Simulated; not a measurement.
Am24+, 71 electrons, occupied as [Xe] 4f14 5d3 (the NIST ground configuration).

Calculated with a radial shooting solver on a logarithmic mesh with Libxc functionals: scalar-relativistic Kohn-Sham, exchange-only LDA, spin-polarised, spherical densities, point nucleus; open shells are filled with parallel spins first (spin-orbit coupling, left out, can overturn this in heavy ions).

Energy parts (hartree):
total: -30150.7067
kinetic: 36072.1834
electron-nucleus: -75341.3948
Hartree: 9571.9360
exchange: -453.4312

Orbitals (lengths in bohr, moments of r in powers of bohr; <r^-3> diverges for s and p1/2; r(max) is where P^2 peaks; r(90%) holds 90 % of the orbital's charge):
| orbital | occ. | eigenvalue (hartree) | <r^-3> | r(max) | r(90%) |
|---|---|---|---|---|---|
| 1s up | 1 | -4636.462 | - | 0.007647 | 0.0242 |
| 1s down | 1 | -4636.460 | - | 0.007647 | 0.0242 |
| 2s up | 1 | -895.4198 | - | 0.04591 | 0.0853 |
| 2s down | 1 | -895.3866 | - | 0.04591 | 0.0853 |
| 2p up | 3 | -738.6470 | 54530 | 0.03963 | 0.0840 |
| 2p down | 3 | -738.6175 | 54530 | 0.03963 | 0.0840 |
| 3s up | 1 | -244.3659 | - | 0.1302 | 0.207 |
| 3s down | 1 | -244.3470 | - | 0.1302 | 0.207 |
| 3p up | 3 | -201.2087 | 13420 | 0.1339 | 0.218 |
| 3p down | 3 | -201.1889 | 13420 | 0.1339 | 0.218 |
| 3d up | 5 | -165.8255 | 1447 | 0.1095 | 0.205 |
| 3d down | 5 | -165.7985 | 1447 | 0.1095 | 0.205 |
| 4s up | 1 | -78.84734 | - | 0.2889 | 0.433 |
| 4s down | 1 | -78.81330 | - | 0.2889 | 0.433 |
| 4p up | 3 | -64.70440 | 3630 | 0.3103 | 0.472 |
| 4p down | 3 | -64.66941 | 3630 | 0.3103 | 0.472 |
| 4d up | 5 | -51.21574 | 360.9 | 0.3125 | 0.498 |
| 4d down | 5 | -51.17476 | 361.1 | 0.3125 | 0.498 |
| 4f up | 7 | -37.19337 | 82.74 | 0.2682 | 0.505 |
| 4f down | 7 | -37.15079 | 82.88 | 0.2682 | 0.504 |
| 5s up | 1 | -32.86604 | - | 0.5846 | 0.840 |
| 5s down | 1 | -32.70315 | - | 0.5834 | 0.839 |
| 5p up | 3 | -28.02924 | 1045 | 0.6429 | 0.927 |
| 5p down | 3 | -27.84453 | 1052 | 0.6416 | 0.926 |
| 5d up | 3 | -23.01077 | 98.73 | 0.6994 | 1.02 |
| 5d down | 0 | -22.81602 | 99.16 | 0.6980 | 1.02 |

The highest occupied level is 5d up at -626.15 eV. Summed over all electrons, <r^2> = 9.901 bohr^2, which gives a Langevin (diamagnetic) susceptibility term of -7.84 x 10^-6 cm^3/mol. The density falls to 0.001 e/bohr^3 at r = 1.61 bohr.

Timing: the calculation behind this took 0.3 s (wall time) on one thread (processor not recorded).
